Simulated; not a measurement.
Reaction (silylene formation by 1,1-elimination): `CC(N)[SiH2]F` → `CCN` + `F[SiH]`

Isolated molecules relaxed with PBE0-D4/def2-TZVP; ΔE leaves out vibrations. CCSD(T)/CBS is the MP2 limit (def2-TZVPP, def2-QZVPP) plus CCSD(T) − MP2 in def2-TZVPP, frozen cores. This one scheme is used for every species. Functionals use def2-TZVPP. Each species was taken in one conformer, which may not be the lowest.

`CC(N)[SiH2]F`:

Cartesian coordinates in Å:
```
C -1.456 -0.465 -0.044
C -0.195 0.230 0.442
N 0.505 -0.628 1.407
Si 0.921 0.728 -0.985
F 2.266 1.355 -0.366
H -1.216 -1.374 -0.607
H -2.047 0.183 -0.696
H -2.075 -0.758 0.808
H -0.491 1.140 0.979
H 1.351 -0.183 1.743
H 0.783 -1.500 0.969
H 1.315 -0.483 -1.756
H 0.337 1.752 -1.893
```

`CCN`:

```xyz
10

C     0.092    1.054   -0.178
C     0.380   -0.434   -0.302
N    -0.443   -1.308    0.517
H     0.749    1.645   -0.823
H     0.237    1.396    0.851
H    -0.942    1.276   -0.461
H     1.428   -0.628   -0.049
H     0.263   -0.746   -1.345
H    -1.423   -1.182    0.292
H    -0.340   -1.072    1.497
```

`F[SiH]`:

```xyz
3

F    -1.077    0.448   -0.424
Si    0.391   -0.208   -0.544
H     0.686   -0.240    0.968
```

**Question.** Is it downhill or uphill in electronic energy at CCSD(T)/CBS, and by how much? (Estimate.)

**Answer.** The program gave: Uphill: ΔE = +45.9 kcal/mol.

**Question.** What do these levels give: PBE-D4, B97M-V, BHLYP-D4, revPBE, CCSD(T)/def2-SVP, HF/CBS(def2)? (Best estimate.)

**Answer.** The program gave: PBE-D4 45.6, B97M-V 44.8, BHLYP-D4 46.8, revPBE 38.9, CCSD(T)/def2-SVP 42.1, HF/CBS(def2) 40.8 kcal/mol.

Largest T1 diagnostic among the species: 0.015.

The D4 term adds +4.0 kcal/mol with B3LYP and +2.2 kcal/mol with PBE0; it sums over pairs of atoms, weighted by their polarisabilities, and B3LYP, whose exchange is more repulsive, gets the larger term. From BLYP to BHLYP (50 % exact exchange), in def2-TZVPP and without D4, ΔE moves by +7.4 kcal/mol. Leaving LDA and LC-ωPBE aside and taking each functional with its dispersion term where it has one, the values, not all of them listed here, spread over 9.6 kcal/mol, from BLYP-D4 to r2SCAN0-D4. LDA lies +9.2 kcal/mol from PBE without D4.

B3LYP here is the variant with VWN-RPA as its local correlation; programs differ in this.

Wall-clock times of runs on species here (3 to 13 atoms): BLYP-D4/def2-TZVPP single point (3 runs), 0.4 to 1.6 s each; CCSD(T)/def2-SVP single point (3 runs), 0.2 to 4.2 s each; r2SCAN0-D4/def2-TZVPP single point (3 runs), 1.3 to 3.3 s each; B97M-V/def2-TZVPP single point (3 runs), 1.2 to 6 s each; MP2/def2-QZVPP single point (2 runs), 8.5 to 20 s each; PBE0-D4/def2-TZVP vibrational analysis (3 runs), 3.7 s to 2.2 min each. They ran on 2 to 4 threads of Intel Xeon Platinum 8488C (where recorded). Some hosts were shared, so the times are rough. The program was a development build.
